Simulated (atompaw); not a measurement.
# Ag (Z = 47) PAW (atompaw): all-electron and pseudo phase curves

silver, PAW, made with atompaw 4.2.0.5 (PBE, scalar-relativistic). Core [Kr], reference 4d10 5s0.75 5p0.25. Waves: 5s (bound): rc 2.95 bohr; 5s channel at 1.8 Ry: rc 3.00 bohr; 5p (bound): rc 3.00 bohr; 5p channel at 0.25 Ry: rc 3.00 bohr; 4d (bound): rc 3.00 bohr; 4d channel at 2.5 Ry: rc 1.60 bohr. Local part: bessel scheme, radius 3.00 bohr. Core correction: smooth core density matched at 1.75 bohr. Augmentation charge: sinc compensation charge, radius 2.25 bohr; PAW radius 3.00 bohr; waves and projectors: custom rrkj gramschmidtortho.

The phase is arctan(r·u′/u) with u = r·R(r), unwrapped; energies in Ry, scanned from -3 to 5 Ry. A pole is an energy at which the radial function vanishes at the test radius. The pseudo phase is shifted by a multiple of π to meet the all-electron one at the reference energy, and phase errors are pseudo minus all-electron; the curves can meet again beyond the range given. Levels narrower than the energy grid can be missing from the lists of poles.

Problem. For each channel, where are the poles, and over which energies does the pseudopotential scatter like the atom?

Solution.

| channel | radius (bohr) | reference energy (Ry) | poles, all-electron | poles, pseudo | unbroken range about the reference energy with phases within 0.05 rad | phase error 1 Ry above the reference energy (rad) |
| --- | --- | --- | --- | --- | --- | --- |
| s | 3.00 | -0.35 | 0.80 | 0.80 | below 3.2 | -0.000 |
| p | 3.00 | -0.08 | 1.78 | 1.76 | below 3.3 | -0.000 |
| d | 3.00 | -0.59 | -0.49, 3.64 | -0.48, 3.68 | the whole range | +0.010 |

Phases in the s channel:

| E (Ry) | all-electron | pseudo |
| --- | --- | --- |
| -3.00 | 1.351 | 1.351 |
| -2.76 | 1.339 | 1.338 |
| -2.52 | 1.323 | 1.323 |
| -2.28 | 1.304 | 1.304 |
| -2.04 | 1.281 | 1.280 |
| -1.80 | 1.249 | 1.249 |
| -1.56 | 1.206 | 1.206 |
| -1.32 | 1.142 | 1.141 |
| -1.08 | 1.036 | 1.035 |
| -0.84 | 0.831 | 0.831 |
| -0.60 | 0.350 | 0.350 |
| -0.36 | -0.530 | -0.530 |
| -0.12 | -1.092 | -1.092 |
| 0.12 | -1.329 | -1.329 |
| 0.36 | -1.450 | -1.451 |
| 0.60 | -1.525 | -1.526 |
| 0.84 | -1.579 | -1.579 |
| 1.08 | -1.621 | -1.621 |
| 1.32 | -1.658 | -1.658 |
| 1.56 | -1.694 | -1.694 |
| 1.80 | -1.731 | -1.731 |
| 2.04 | -1.772 | -1.772 |
| 2.28 | -1.823 | -1.823 |
| 2.52 | -1.890 | -1.892 |
| 2.76 | -1.989 | -1.994 |
| 3.00 | -2.152 | -2.169 |
| 3.24 | -2.462 | -2.520 |
| 3.48 | -3.056 | -3.204 |
| 3.72 | -3.728 | -3.876 |
| 3.96 | -4.112 | -4.215 |
| 4.20 | -4.307 | -4.385 |
| 4.44 | -4.418 | -4.485 |
| 4.68 | -4.488 | -4.552 |
| 4.92 | -4.538 | -4.602 |

Cost: the atompaw run behind this needed 4 s (wall time) on one thread (processor not recorded).
